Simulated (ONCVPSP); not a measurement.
**californium (Cf) ONCV: all-electron and pseudo phase curves**

ONCVPSP 4.0.1 input, shortened (lines: element, Z, core and valence counts, functional; n l f; lmax; l rc ep ncon nbas qcut; lloc lpopt rc5 dvloc0; l nproj debl; icmod fcfact rcfact), PBE, fully relativistic:

```
  Cf 98.00   14    4        4      upf
    1    0    2.00
    2    0    2.00
    2    1    6.00
    3    0    2.00
    3    1    6.00
    3    2   10.00
    4    0    2.00
    4    1    6.00
    4    2   10.00
    4    3   14.00
    5    0    2.00
    5    1    6.00
    5    2   10.00
    6    0    2.00
    5    3    9.00
    6    1    6.00
    6    2    1.00
    7    0    2.00
    3
    0    2.90    0.00    5    9    1.90
    1    2.40    0.00    4    8    4.80
    2    3.15    0.00    5    9    4.90
    3    1.10    0.00    4    7   10.10
    4    5    0.95   -1.00
    0    2    1.90
    1    2    3.40
    2    3    1.90
    3    2    0.15
    0    0.00    0.00
```

Open shells are filled in proportion to 2j + 1.

In the f channel the program set the typed energies aside and used -0.271, 0.250 Ha (j = l + 1/2; the other j can differ).

The phase is arctan(r·R′/R) of the radial function R(r), unwrapped; energies in Ha, scanned from -2 to 5 Ha. A pole is an energy at which the radial function vanishes at the test radius. The pseudo phase is shifted by a multiple of π to meet the all-electron one at the reference energy, and phase errors are pseudo minus all-electron; the curves can meet again beyond the range given. Levels narrower than the energy grid can be missing from the lists of poles.

Q: For each channel, where are the poles, and over which energies does the pseudopotential scatter like the atom?

A:

```tsv
channel	radius (bohr)	reference energy (Ha)	poles, all-electron	poles, pseudo	unbroken range about the reference energy with phases within 0.05 rad	phase error 1 Ha above the reference energy (rad)
s	2.95	-0.17	1.02	1.01, 3.09	below 2.3	-0.002
p3/2	2.44	-0.88	-0.53, 4.12	-0.53, 4.07	the whole range	-0.001
p1/2	2.44	-1.38	-1.21, 3.20	-1.21, 3.19	the whole range	-0.002
d5/2	3.19	-0.06	0.30, 2.75	0.30, 2.75	the whole range	-0.000
d3/2	3.19	-0.08	0.23, 2.63	0.23, 2.63, 2.74	below 2.7	-0.000
f7/2	1.11	-0.27	3.28	3.28	the whole range	-0.000
f5/2	1.11	-0.33	3.07	3.07	the whole range	-0.000
```

Note: ghosts flagged at negative energy: s at -508.1 eV, s at -91.3 eV, p3/2 at -149.0 eV, p1/2 at -79.2 eV; GHOST(+) flagged for d5/2 at 58.3 eV, d3/2 at 74.5 eV, f7/2 at 451.2 eV. A true bound ghost makes a file unfit for plane-wave use.

Phases in the s channel:

```csv
E (Ha),all-electron,pseudo
-1.98,1.364,1.336
-1.80,1.334,1.317
-1.62,1.306,1.294
-1.44,1.274,1.265
-1.26,1.234,1.226
-1.08,1.179,1.171
-0.90,1.095,1.089
-0.72,0.957,0.951
-0.54,0.691,0.686
-0.36,0.144,0.141
-0.18,-0.591,-0.591
0.00,-1.035,-1.036
0.18,-1.252,-1.253
0.36,-1.371,-1.373
0.54,-1.448,-1.450
0.72,-1.502,-1.504
0.90,-1.546,-1.547
1.08,-1.582,-1.584
1.26,-1.616,-1.617
1.44,-1.650,-1.651
1.62,-1.688,-1.688
1.80,-1.732,-1.732
1.98,-1.792,-1.794
2.16,-1.883,-1.897
2.34,-2.047,-2.132
2.52,-2.427,-3.027
2.70,-3.309,-4.216
2.88,-4.024,-4.540
3.06,-4.304,-4.690
3.24,-4.434,-4.818
3.42,-4.508,-5.006
3.60,-4.556,-5.515
3.78,-4.590,-6.819
3.96,-4.617,-7.369
4.14,-4.638,-7.544
4.32,-4.656,-7.628
4.50,-4.671,-7.679
4.68,-4.685,-7.714
4.86,-4.698,-7.740
```

Timing: the ONCVPSP run behind this needed 11 s (wall time) on one thread (processor not recorded).
